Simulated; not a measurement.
The structure below was handed to an optimiser as a first guess. [ScH2]+, start shape: linear.

```xyz
3

Sc     0.0000     0.0000     0.0000
H      0.0000     0.0000     2.1068
H      0.0000     0.0000    -2.1068
```
Charge +1, spin multiplicity 1.

What does the optimisation end at, by frozen-core CCSD(T)/def2-TZVP, restricted?

After 5 energy evaluations the energy has fallen by 16.7 kcal/mol and the intended bonds are there, in a shape that is linear. The end point (D∞h): saddle of order 2, 955i, 955i cm⁻¹. The lowest imaginary mode moves mainly H2, H3. The symmetry of the start probably held the run here.
Pushed off the saddle, the structure relaxes by a further 22.6 kcal/mol and now the bonds are those of the previous point, in a shape that is bent, 107° (now against before: H–Sc 1.74 against 1.81 Å; sorted bond angles differing by up to 73°). The end point (C2v): minimum.

Final distances Sc1–H2 1.742 Å, Sc1–H3 1.742 Å; angles at Sc1 107°.

Frozen core orbitals: 5, fewer than the noble-gas cores hold. Bonds are judged by distance (1.2 times the sum of covalent radii, 1.32 for bridging hydrogen, 1.5 where pieces are held stiffly; atoms across a flat four-ring of two O, N, S or halogen bridges, and doubly bridged s-block atoms, are not joined).
